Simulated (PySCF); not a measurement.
ZnBr₂, SMILES [Br][Zn][Br]. Heavy atoms are numbered as in [Zn:1]([Br:2])[Br:3].

The structure is a stationary point at TPSSh-D3(BJ)/def2-SVP. The isomer is the one that the SMILES or the coordinates give; other isomers of the formula were not compared.

These are PBE0/def2-TZVPD (PySCF) values and carry that method's errors.

Mulliken values depend strongly on the basis, most of all with diffuse functions as here. ESP charges are fitted to the potential on shells at 1.4 to 2.0 van der Waals radii. Atomic charges (e), one atom of each kind:

```tsv
atom	ESP fit	meta-Löwdin	Mulliken	IAO
Zn1	0.55	1.21	0.19	1.30
Br2	-0.28	-0.61	-0.10	-0.65
```
